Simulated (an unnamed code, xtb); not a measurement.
PBE against CCSD(T) for BH3N, multiplicity 2. Each level is taken at its own relaxed geometries (xtb for GFN1-xTB, GFN2-xTB; the unnamed code for the rest; where no basis is named, def2-TZVP; correlated levels with the program's default frozen cores; DFT functionals carry a dispersion term only where D3 is named; B3LYP without a tag has the VWN-RPA local term).

The structure compared is the lowest at CCSD(T) among those that both levels reach and that pass the checks made (modes over 15 cm⁻¹, clear bonding, no singlet with degenerate open orbitals and, where defined, T1 under 0.022 for singlets or 0.03 for open shells and <S²> within 0.1 of the pure value). Its geometry at CCSD(T):

```xyz
5

B      0.7899    -0.5060     0.0121
N     -0.5062    -0.0212     0.0014
H      1.7686     0.1800    -0.0080
H     -0.7329     0.9658    -0.0245
H     -1.3193    -0.6186     0.0189
```
Charge 0, spin multiplicity 2.

```json
[
 {"quantity": "B[NH] (Cs) above [BH]N (Cs) (kcal/mol)", "GFN1-xTB": "11.3", "GFN2-xTB": "-10.4", "B3LYP/6-31G*": "3.9", "HF/6-31G*": "-", "HF": "-", "PBE": "7.7", "MP2": "-", "CCSD(T)": "9.5", "PBE − CCSD(T)": "-1.8"},
 {"quantity": "mean B–H bond (Å)", "GFN1-xTB": "1.199", "GFN2-xTB": "1.172", "B3LYP/6-31G*": "1.197", "HF/6-31G*": "1.191", "HF": "1.189", "PBE": "1.201", "MP2": "1.191", "CCSD(T)": "1.195", "PBE − CCSD(T)": "+0.006"},
 {"quantity": "mean N–B bond (Å)", "GFN1-xTB": "1.387", "GFN2-xTB": "1.372", "B3LYP/6-31G*": "1.383", "HF/6-31G*": "1.383", "HF": "1.377", "PBE": "1.381", "MP2": "1.382", "CCSD(T)": "1.384", "PBE − CCSD(T)": "-0.003"},
 {"quantity": "mean N–H bond (Å)", "GFN1-xTB": "1.006", "GFN2-xTB": "1.013", "B3LYP/6-31G*": "1.014", "HF/6-31G*": "0.997", "HF": "0.994", "PBE": "1.019", "MP2": "1.009", "CCSD(T)": "1.011", "PBE − CCSD(T)": "+0.008"},
 {"quantity": "highest mode (cm⁻¹)", "GFN1-xTB": "3580", "GFN2-xTB": "3449", "B3LYP/6-31G*": "3621", "HF/6-31G*": "3899", "HF": "3873", "PBE": "3533", "MP2": "3678", "CCSD(T)": "3634", "PBE − CCSD(T)": "-101"},
 {"quantity": "harmonic zero-point energy (kcal/mol)", "GFN1-xTB": "21.92", "GFN2-xTB": "21.90", "B3LYP/6-31G*": "22.86", "HF/6-31G*": "24.48", "HF": "24.27", "PBE": "22.23", "MP2": "23.15", "CCSD(T)": "22.91", "PBE − CCSD(T)": "-0.67"}
]
```

A dash: that level gave no like point that passes the checks.

Energy differences are electronic, without zero-point terms. The ab initio and DFT runs are unrestricted. Only some starts were tried; other isomers or loose complexes may lie lower. Modes are matched by rank, not by symmetry. 

CCSD(T) is a level with limits of its own, so these are differences from it and not errors. Differences are taken before rounding.
Like structures have the same bonds, angles within 12° and torsions within 30°; open shells and d-metal species must also agree within 0.045 Å and 12 % in the top mode, and such a diatomic may not be both longer by over 0.015 Å and stiffer by over 3 % at one level, to screen out the grossest mismatches of electronic state.
GFN1-xTB, GFN2-xTB: This xTB method has no spin polarisation; the multiplicity only sets the occupations.
Bonds are judged by distance (1.2 times the sum of covalent radii, 1.32 for bridging hydrogen, 1.5 where pieces are held stiffly; atoms across a flat four-ring of two O, N, S or halogen bridges, and doubly bridged s-block atoms, are not joined).
